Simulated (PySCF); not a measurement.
Precursor series Mo F-CH3. All species are isolated molecules in the gas phase. One relaxed conformer stands for each flexible species; it need not be the lowest.

The numbers are results of TPSSh-D3(BJ)/def2-TZVP // BP86-D3(BJ)/def2-SVP in PySCF, not measurements. 

| species | charge on the central atom (Mulliken) (e) | coordination number | LUMO (eV) | HOMO–LUMO gap (eV) |
|---|---|---|---|---|
| 0 of 6 F replaced by CH3 ([Mo(F)6]) | ___ | 6 | ___ | 5.42 |
| 1 of 6 F replaced by CH3 ([Mo(F)5(CH3)]) | ___ | 6 | -5.42 | ___ |
| 2 of 6 F replaced by CH3 ([Mo(F)4(CH3)2]) | ___ | 6 | -4.75 | 3.34 |
| 3 of 6 F replaced by CH3 | 1.33 | 6 | -3.96 | 3.86 |
| 5 of 6 F replaced by CH3 ([Mo(F)(CH3)5]) | 0.96 | 6 | -3.02 | ___ |
| 6 of 6 F replaced by CH3 ([Mo(CH3)6]) | 0.82 | 6 | -2.60 | 3.76 |

Task: Some entries are withheld; supply them.

Result: 
- 0 of 6 F replaced by CH3 ([Mo(F)6]), charge on the central atom (Mulliken) (e): 2.04
- 0 of 6 F replaced by CH3 ([Mo(F)6]), LUMO (eV): -6.25
- 1 of 6 F replaced by CH3 ([Mo(F)5(CH3)]), charge on the central atom (Mulliken) (e): 1.70
- 1 of 6 F replaced by CH3 ([Mo(F)5(CH3)]), HOMO–LUMO gap (eV): 3.51
- 2 of 6 F replaced by CH3 ([Mo(F)4(CH3)2]), charge on the central atom (Mulliken) (e): 1.47
- 5 of 6 F replaced by CH3 ([Mo(F)(CH3)5]), HOMO–LUMO gap (eV): 3.77
